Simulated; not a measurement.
Results of a calculation; reference values are marked as such.
Hs IV, configuration [Rn] 5f14 6d4 7s0.5 6f0.5 (fractional occupations, a model configuration). Code: a radial shooting solver on a logarithmic mesh with Libxc functionals. Model: Dirac Kohn-Sham, OLYP, spin-unpolarised, spherical densities, point nucleus; open shells fill j = l - 1/2 first.

Radial electron density D(r) = 4 pi r^2 rho(r):

```
   r/bohr * D(r) (the largest magnitude, 217, reaches the edge; | marks zero)
 0.002023 |                            *
 0.002374 |                                *
 0.002808 |                                    *
 0.003295 |                                        *
 0.003867 |                                           *
 0.004575 |                                             *
 0.005369 |                                               *
 0.006351 |                                               *
 0.007453 |                                              *
 0.008746 |                                            *
  0.01035 |                                          *
  0.01214 |                                        *
  0.01436 |                                       *
  0.01685 |                                        *
  0.01978 |                                            *
   0.0234 |                                                *
  0.02746 |                                                    *
  0.03248 |                                                      *
  0.03811 |                                                    *
  0.04509 |                                                *
  0.05291 |                                             *
  0.06209 |                                             *
  0.07345 |                                                 *
  0.08619 |                                                      *
    0.102 |                                                      *
   0.1196 |                                               *
   0.1404 |                                        *
   0.1661 |                                     *
   0.1949 |                                        *
   0.2306 |                                          *
   0.2706 |                                    *
   0.3201 |                          *
   0.3756 |                  *
   0.4408 |                *
   0.5214 |                *
   0.6119 |               *
   0.7238 |            *
   0.8494 |        *
   0.9968 |      *
    1.179 |    *
    1.384 |  *
    1.637 | *
    1.921 |*
    2.254 |*
    2.667 *
    3.129 *
    3.702 *
    4.344 *
    5.139 *
     6.03 *
    7.077 *
    8.371 *
    9.824 *
    11.62 *
```

D(r) has 5 maxima, at r = 0.00610, 0.0327, 0.0941, 0.223, 0.513 bohr, and minima at 0.0141, 0.0573, 0.162, 0.448 bohr, inside which lie 2.20, 10.59, 30.25, 63.76 electrons.

Cost: the calculation behind this took 0.26 s (wall time) on one thread (processor not recorded).
